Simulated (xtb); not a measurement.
palladium atom (Pd), singlet (GFN-xTB shapes and energies of metal compounds can be far from the true ones). Base run: GFN1-xTB (xtb 6.7.1).

Input for xtb:
```
$ xtb mol.xyz --gfn 1 --chrg 0 --uhf 0 --json

# file mol.xyz
1

Pd     0.00000000     0.00000000     0.00000000
```

The base run was repeated with changes; each row names its change, and settings that it needs were set with it.

| change | ΔE vs base (eV) | SCF cycles |
|---|---|---|
| base | 0.00 | 55 |
| charge = 0; multiplicity = 3 | 5.76 | 52 |
| charge = 1; multiplicity = 4 | 21.90 | 51 |
| charge = 0; multiplicity = 5 | 15.14 | 52 |
| charge = -1; multiplicity = 2 | -0.24 | 53 |
| charge = 1; multiplicity = 2 | 14.70 | 55 |
| charge = 2; multiplicity = 1 | 42.22 | 54 |

All states are at the same geometry, so the differences are vertical. In GFN-xTB differences between charges lack an empirical shift and aren't ionisation energies, and spin states lack spin polarisation.
